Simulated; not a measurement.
Reactions of `CC(C)[NH][InH][F]`.

Program: an electronic-structure code. Geometries: PBE0-D4/def2-TZVP. ΔE: electronic, gas phase. CCSD(T)/CBS is the MP2 limit (def2-TZVPP, def2-QZVPP) plus CCSD(T) − MP2 in def2-TZVPP, frozen cores. This one scheme is used for every species, atoms too. Functionals use def2-TZVPP. No spin–orbit coupling; open shells (•) take unrestricted orbitals. Spin–orbit coupling would lower the free atoms: a little for C, F; strongly for In. Elements past krypton have def2 core potentials. Bonds to In, Se are less sure, by a few kJ/mol each and by 10 to 20 or more in all where they break to atoms, as the def2 sets lack core-valence functions. Scalar relativity is left out up to krypton. Each species was taken in one conformer, which may not be the lowest.

```json
{"reaction": "`CC(C)[NH][InH][F]` + H₂Se → `[F][InH][SeH]` + `CC(C)N`", "ωB97X-V (eV)": "-1.00", "HF/CBS(def2) (eV)": "-1.21", "MP2/CBS(def2) (eV)": "-0.96", "B2PLYP (eV)": "-1.03", "CCSD(T)/CBS(def2) (eV)": "-0.95"}
{"reaction": "`CC(C)[NH][InH][F]` + HCl → `CC(C)[NH][InH][Cl]` + H–F", "ωB97X-V (eV)": "-0.53", "HF/CBS(def2) (eV)": "-0.62", "MP2/CBS(def2) (eV)": "-0.66", "B2PLYP (eV)": "-0.54", "CCSD(T)/CBS(def2) (eV)": "-0.60"}
{"reaction": "`CC(C)[NH][InH][F]` + H₂O → `[OH][InH][F]` + `CC(C)N`", "ωB97X-V (eV)": "-0.13", "HF/CBS(def2) (eV)": "-0.27", "MP2/CBS(def2) (eV)": "0.01", "B2PLYP (eV)": "-0.16", "CCSD(T)/CBS(def2) (eV)": "-0.03"}
{"reaction": "`CC(C)[NH][InH][F]` + `N#CO` → `N#C[O][InH][F]` + `CC(C)N`", "ωB97X-V (eV)": "-0.52", "HF/CBS(def2) (eV)": "-0.78", "MP2/CBS(def2) (eV)": "-0.41", "B2PLYP (eV)": "-0.54", "CCSD(T)/CBS(def2) (eV)": "-0.44"}
{"reaction": "`CC(C)[NH][InH][F]` → 3 C• + F• + 9 H• + In• + N•", "ωB97X-V (eV)": "56.01", "HF/CBS(def2) (eV)": "40.33", "MP2/CBS(def2) (eV)": "56.60", "B2PLYP (eV)": "55.11", "CCSD(T)/CBS(def2) (eV)": "55.97"}
{"reaction": "`CC(C)[NH][InH][F]` + HCl → `[F][InH][Cl]` + `CC(C)N`", "ωB97X-V (eV)": "-1.06", "HF/CBS(def2) (eV)": "-1.38", "MP2/CBS(def2) (eV)": "-0.92", "B2PLYP (eV)": "-1.06", "CCSD(T)/CBS(def2) (eV)": "-0.95"}
{"reaction": "`CC(C)[NH][InH][F]` + H–F → `[F][InH][F]` + `CC(C)N`", "ωB97X-V (eV)": "-0.53", "HF/CBS(def2) (eV)": "-0.75", "MP2/CBS(def2) (eV)": "-0.27", "B2PLYP (eV)": "-0.51", "CCSD(T)/CBS(def2) (eV)": "-0.34"}
{"reaction": "`CC(C)[NH][InH][F]` + CH₃NH₂ → `C[NH][InH][F]` + `CC(C)N`", "ωB97X-V (eV)": "0.01", "HF/CBS(def2) (eV)": "-0.04", "MP2/CBS(def2) (eV)": "0.06", "B2PLYP (eV)": "0.00", "CCSD(T)/CBS(def2) (eV)": "0.05"}
```

Largest T1 diagnostic: 0.017, for `N#C[O][InH][F]`.

Wall times of runs on species here (2 to 15 atoms): PBE0-D4/def2-TZVPP single point (15 runs), 0.15 to 12 s each on 2 to 4 threads, plus one NVIDIA H100 GPU for 2 of the runs; CCSD(T)/def2-QZVPP single point (7 runs), 0.75 to 18 s each on 2 threads, plus one NVIDIA H100 GPU for 3 of the runs; MP2/def2-QZVPP single point (8 runs), 3.3 to 19 s each on 2 to 4 threads, plus one NVIDIA H100 GPU for 2 of the runs; PBE0-D4/def2-TZVP vibrational analysis (12 runs), 0.8 s to 2.2 min each on 2 to 4 threads. They ran on various AMD EPYC and Arm Neoverse processors (where recorded). Some hosts and some GPUs were shared, so the times are rough. The program was a development build.
